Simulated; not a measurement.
Ionisation of the dubnium ion Db2+, [Rn] 5f14 6d2 7s1, to [Rn] 5f14 6d2 as the strength of local exchange is varied. Method: Dirac Kohn-Sham, Slater X-alpha exchange (alpha = 2/3 is LDA exchange), no correlation, spin-unpolarised, spherical densities, point nucleus; open shells are shared between the two j in proportion to 2j + 1; computed with a radial shooting solver on a logarithmic mesh with Libxc functionals.

alpha  E(Db2+) (hartree)  exchange (hartree)  IE (eV)  -e of the level emptied (eV)  <r> of it (bohr)
0.657        -39752.8255           -578.3077   23.712                19.841 (7s1/2)             2.778
0.663        -39758.1072           -583.6702   23.766                19.894 (7s1/2)             2.775
0.667        -39761.6288           -587.2461   23.802                19.929 (7s1/2)             2.773
0.884        -39953.1619           -782.2095   25.788                21.887 (7s1/2)             2.675
0.917        -39982.3731           -812.0260   26.097                22.193 (7s1/2)             2.661
0.976        -40034.6545           -865.4445   26.652                22.745 (7s1/2)             2.635
1.048        -40098.5516           -930.8247   27.338                23.428 (7s1/2)             2.605
x            -39772.1954           -597.9774   23.910                20.035 (7s1/2)             2.768

Which alpha was used in the last row?

Answer. alpha = 0.679. NIST Atomic Spectra Database: 23 +/- 1.6 eV (theoretical). The central value is not met in this range of alpha. Spin polarisation and multiplet splitting are left out, so open shells lie too high by an amount that depends on their filling. Sharing an open shell by 2j + 1 raises it above the true ground level by a part of the spin-orbit splitting, which enters the differences from NIST.

Beside tabulated values, note that spin-unpolarised runs miss the spin-polarisation part of the exchange energy of open shells.

Time and hardware: 16 timed runs behind this took 0.21 to 0.22 s of wall time each (median 0.21 s), on one thread (processor not recorded).
